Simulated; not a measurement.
Neutral cadmium, configuration [Kr] 4d10 5s2.

Calculated with a radial shooting solver on a logarithmic mesh with Libxc functionals: Dirac Kohn-Sham, BLYP, spin-unpolarised, spherical densities, finite nucleus; Fermi nuclear charge, rms radius 4.6087 fm.

Energy parts (eV):
part                       energy
total                 -152288.742
kinetic                159693.443
electron-nucleus      -369463.860
Hartree                 61707.107
exchange-correlation    -4225.431

Orbitals (lengths in bohr, moments of r in powers of bohr; <r^-3> diverges for s and p1/2; r(max) is where P^2 peaks):
| orbital | occ. | eigenvalue (eV) | r(max) | <r^4> | <r^-3> | small-component weight |
|---|---|---|---|---|---|---|
| 1s1/2 | 2 | -26512.40 | 0.01968 | 4.064e-06 | - | 3.10e-02 |
| 2s1/2 | 2 | -3934.997 | 0.1114 | 0.0007160 | - | 6.51e-03 |
| 2p1/2 | 2 | -3663.734 | 0.08595 | 0.0004646 | - | 6.53e-03 |
| 2p3/2 | 4 | -3471.172 | 0.09030 | 0.0005389 | 3752 | 6.25e-03 |
| 3s1/2 | 2 | -733.0823 | 0.3241 | 0.03305 | - | 1.85e-03 |
| 3p1/2 | 2 | -624.3504 | 0.3104 | 0.03250 | - | 1.79e-03 |
| 3p3/2 | 4 | -589.9697 | 0.3205 | 0.03657 | 681.7 | 1.72e-03 |
| 3d3/2 | 4 | -397.3988 | 0.2640 | 0.03246 | 105.6 | 1.60e-03 |
| 3d5/2 | 6 | -390.4111 | 0.2669 | 0.03369 | 99.11 | 1.58e-03 |
| 4s1/2 | 2 | -105.6701 | 0.7952 | 1.154 | - | 4.79e-04 |
| 4p1/2 | 2 | -70.7876 | 0.8281 | 1.612 | - | 4.20e-04 |
| 4p3/2 | 4 | -64.9318 | 0.8530 | 1.847 | 115.9 | 3.97e-04 |
| 4d3/2 | 4 | -11.9871 | 0.9741 | 8.501 | 10.88 | 2.43e-04 |
| 4d5/2 | 6 | -11.2890 | 0.9850 | 9.214 | 10.04 | 2.37e-04 |
| 5s1/2 | 2 | -5.6500 | 2.332 | 166.0 | - | 4.48e-05 |
| 5p1/2 | 0 | -1.3096 | 3.237 | 1187 | - | 1.80e-05 |
| 5p3/2 | 0 | -1.1380 | 3.419 | 1504 | 3.293 | 1.59e-05 |

The highest occupied level is 5s1/2 at -5.650 eV. The density falls to 0.001 e/bohr^3 at r = 4.39 bohr. Summed over all electrons, <r^2> = 50.77 bohr^2, which gives a Langevin (diamagnetic) susceptibility term of -40.2 x 10^-6 cm^3/mol. For comparison, the ionisation energy in NIST's Atomic Spectra Database is 8.994 eV (measured). In exact Kohn-Sham theory the highest level is minus the ionisation energy, but local and semilocal functionals leave it too shallow, through self-interaction and a potential that decays too fast; potentials with the right tail come closer.

Run time: the run behind this took 0.2 s on one thread (processor not recorded).
